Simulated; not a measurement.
Ds, 110 electrons, occupied as [Rn] 5f14 6d9 7s1 (a chosen configuration; the ground configuration is not known).

Method: Dirac Kohn-Sham, PW91, spin-unpolarised, spherical densities, finite nucleus; open shells fill j = l - 1/2 first; Fermi nuclear charge, rms radius 6.05 fm (estimated from 0.836 A^(1/3) + 0.57 fm); computed with a radial shooting solver on a logarithmic mesh with Libxc functionals.

Energy parts (Ry):
total: -90130.0602
kinetic: 126063.1132
electron-nucleus: -247216.0208
Hartree: 32384.3096
exchange-correlation: -1361.4623

Orbitals (lengths in bohr, moments of r in powers of bohr; <r^-3> diverges for s and p1/2; r(max) is where P^2 peaks; r(90%) holds 90 % of the orbital's charge):
[
 {"orbital": "1s1/2", "occ.": "2", "eigenvalue (Ry)": "-13391.63", "r(max)": "0.005544", "<r^-3>": "-", "<r>": "0.01017", "r(90%)": "0.0193"},
 {"orbital": "2s1/2", "occ.": "2", "eigenvalue (Ry)": "-2696.043", "r(max)": "0.03588", "<r^-3>": "-", "<r>": "0.04172", "r(90%)": "0.0673"},
 {"orbital": "2p1/2", "occ.": "2", "eigenvalue (Ry)": "-2625.793", "r(max)": "0.02367", "<r^-3>": "-", "<r>": "0.03253", "r(90%)": "0.0569"},
 {"orbital": "2p3/2", "occ.": "4", "eigenvalue (Ry)": "-1906.508", "r(max)": "0.03533", "<r^-3>": "69100", "<r>": "0.04556", "r(90%)": "0.0743"},
 {"orbital": "3s1/2", "occ.": "2", "eigenvalue (Ry)": "-717.9709", "r(max)": "0.1030", "<r^-3>": "-", "<r>": "0.1103", "r(90%)": "0.164"},
 {"orbital": "3p1/2", "occ.": "2", "eigenvalue (Ry)": "-683.4508", "r(max)": "0.09383", "<r^-3>": "-", "<r>": "0.1021", "r(90%)": "0.156"},
 {"orbital": "3p3/2", "occ.": "4", "eigenvalue (Ry)": "-510.3291", "r(max)": "0.1165", "<r^-3>": "18610", "<r>": "0.1253", "r(90%)": "0.188"},
 {"orbital": "3d3/2", "occ.": "4", "eigenvalue (Ry)": "-455.8077", "r(max)": "0.08816", "<r^-3>": "3368", "<r>": "0.1069", "r(90%)": "0.166"},
 {"orbital": "3d5/2", "occ.": "6", "eigenvalue (Ry)": "-425.5320", "r(max)": "0.09374", "<r^-3>": "2277", "<r>": "0.1133", "r(90%)": "0.175"},
 {"orbital": "4s1/2", "occ.": "2", "eigenvalue (Ry)": "-202.3359", "r(max)": "0.2282", "<r^-3>": "-", "<r>": "0.2368", "r(90%)": "0.340"},
 {"orbital": "4p1/2", "occ.": "2", "eigenvalue (Ry)": "-185.4919", "r(max)": "0.2225", "<r^-3>": "-", "<r>": "0.2324", "r(90%)": "0.338"},
 {"orbital": "4p3/2", "occ.": "4", "eigenvalue (Ry)": "-136.5569", "r(max)": "0.2640", "<r^-3>": "5407", "<r>": "0.2750", "r(90%)": "0.396"},
 {"orbital": "4d3/2", "occ.": "4", "eigenvalue (Ry)": "-110.2038", "r(max)": "0.2501", "<r^-3>": "953.9", "<r>": "0.2666", "r(90%)": "0.394"},
 {"orbital": "4d5/2", "occ.": "6", "eigenvalue (Ry)": "-102.1436", "r(max)": "0.2609", "<r^-3>": "622.0", "<r>": "0.2781", "r(90%)": "0.409"},
 {"orbital": "4f5/2", "occ.": "6", "eigenvalue (Ry)": "-67.51440", "r(max)": "0.2139", "<r^-3>": "168.1", "<r>": "0.2577", "r(90%)": "0.393"},
 {"orbital": "4f7/2", "occ.": "8", "eigenvalue (Ry)": "-65.16212", "r(max)": "0.2184", "<r^-3>": "152.8", "<r>": "0.2630", "r(90%)": "0.400"},
 {"orbital": "5s1/2", "occ.": "2", "eigenvalue (Ry)": "-51.01927", "r(max)": "0.4561", "<r^-3>": "-", "<r>": "0.4706", "r(90%)": "0.663"},
 {"orbital": "5p1/2", "occ.": "2", "eigenvalue (Ry)": "-43.56906", "r(max)": "0.4607", "<r^-3>": "-", "<r>": "0.4790", "r(90%)": "0.680"},
 {"orbital": "5p3/2", "occ.": "4", "eigenvalue (Ry)": "-29.79029", "r(max)": "0.5397", "<r^-3>": "1514", "<r>": "0.5640", "r(90%)": "0.799"},
 {"orbital": "5d3/2", "occ.": "4", "eigenvalue (Ry)": "-18.90545", "r(max)": "0.5597", "<r^-3>": "239.2", "<r>": "0.5996", "r(90%)": "0.865"},
 {"orbital": "5d5/2", "occ.": "6", "eigenvalue (Ry)": "-16.93372", "r(max)": "0.5824", "<r^-3>": "152.5", "<r>": "0.6257", "r(90%)": "0.903"},
 {"orbital": "5f5/2", "occ.": "6", "eigenvalue (Ry)": "-4.24736", "r(max)": "0.6347", "<r^-3>": "29.23", "<r>": "0.7449", "r(90%)": "1.13"},
 {"orbital": "5f7/2", "occ.": "8", "eigenvalue (Ry)": "-3.85352", "r(max)": "0.6478", "<r^-3>": "26.00", "<r>": "0.7636", "r(90%)": "1.16"},
 {"orbital": "6s1/2", "occ.": "2", "eigenvalue (Ry)": "-8.59643", "r(max)": "0.9143", "<r^-3>": "-", "<r>": "0.9784", "r(90%)": "1.38"},
 {"orbital": "6p1/2", "occ.": "2", "eigenvalue (Ry)": "-6.00773", "r(max)": "0.9642", "<r^-3>": "-", "<r>": "1.052", "r(90%)": "1.50"},
 {"orbital": "6p3/2", "occ.": "4", "eigenvalue (Ry)": "-3.32595", "r(max)": "1.165", "<r^-3>": "271.2", "<r>": "1.299", "r(90%)": "1.87"},
 {"orbital": "6d3/2", "occ.": "4", "eigenvalue (Ry)": "-0.53442", "r(max)": "1.444", "<r^-3>": "22.93", "<r>": "1.841", "r(90%)": "2.84"},
 {"orbital": "6d5/2", "occ.": "5", "eigenvalue (Ry)": "-0.35816", "r(max)": "1.545", "<r^-3>": "12.84", "<r>": "2.036", "r(90%)": "3.20"},
 {"orbital": "7s1/2", "occ.": "1", "eigenvalue (Ry)": "-0.59164", "r(max)": "2.231", "<r^-3>": "-", "<r>": "2.659", "r(90%)": "3.93"},
 {"orbital": "7p1/2", "occ.": "0", "eigenvalue (Ry)": "-0.17365", "r(max)": "2.796", "<r^-3>": "-", "<r>": "3.691", "r(90%)": "5.80"}
]

The highest occupied level is 6d5/2 at -4.873 eV. The electron density at the nucleus is 2.917e+07 e/bohr^3.

Run time: the calculation behind this took 0.3 s of wall time on one thread (processor not recorded).
